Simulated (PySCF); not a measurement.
A GIAO shielding run with PySCF 2.14.0 with density-fitted response routines (density fitting, non-relativistic, gas phase) on `C1C=[CH][Ga]([F])[CH2]1`, C$_{4}$H$_{6}$FGa:

```
$ OMP_NUM_THREADS=1 python probes_run.py task.json out

{"job": {"kind": "nmr", "xc": "PBE0", "basis": "6-31G*", "pop": true}, "charge": 0, "multiplicity": 1}
F     -3.096364     1.181895    -0.669380
Ga    -1.453854     0.658478    -0.339812
C      0.233561     1.600665    -0.349079
C      1.136272     0.663292    -0.001005
C      0.769065    -0.776521     0.306165
C     -0.722808    -1.106103     0.135674
H      0.537027     2.629028    -0.553946
H      2.206181     0.903031     0.084980
H      1.102539    -0.989260     1.337953
H      1.398318    -1.428325    -0.326018
H     -1.170632    -1.537889     1.041831
H     -0.897788    -1.825734    -0.678925
```

Hardware: 1 thread of an Arm Neoverse V1, shared host. The job also computes population analyses, field gradients, ring-centre shieldings.

Question: How large is the calculation?

Answer: 70 electrons, 114 basis functions and 788 auxiliary functions.

Question: How long does it take, and how much memory does it need?

Answer: 13 s of wall time, with 12 SCF cycles and 5 response iterations; peak memory 0.62 GiB. Times on a shared host scatter by some tens of per cent.

Question: And these other runs on the same molecule and hardware: GIAO shielding at PBE0/aug-cc-pVDZ; GIAO shielding at PBE0/cc-pVDZ; GIAO shielding at PBE0/cc-pVTZ; GIAO shielding at PBE0/def2-SVP; GIAO shielding at PBE0/def2-TZVP; GIAO shielding at PBE0/pcSseg-0?

Answer: PBE0/aug-cc-pVDZ: 205 functions, 31 s; PBE0/cc-pVDZ: 127 functions, 16 s; PBE0/cc-pVTZ: 277 functions, 49 s; PBE0/def2-SVP: 132 functions, 15 s; PBE0/def2-TZVP: 239 functions, 38 s; PBE0/pcSseg-0: 82 functions, 8.1 s.
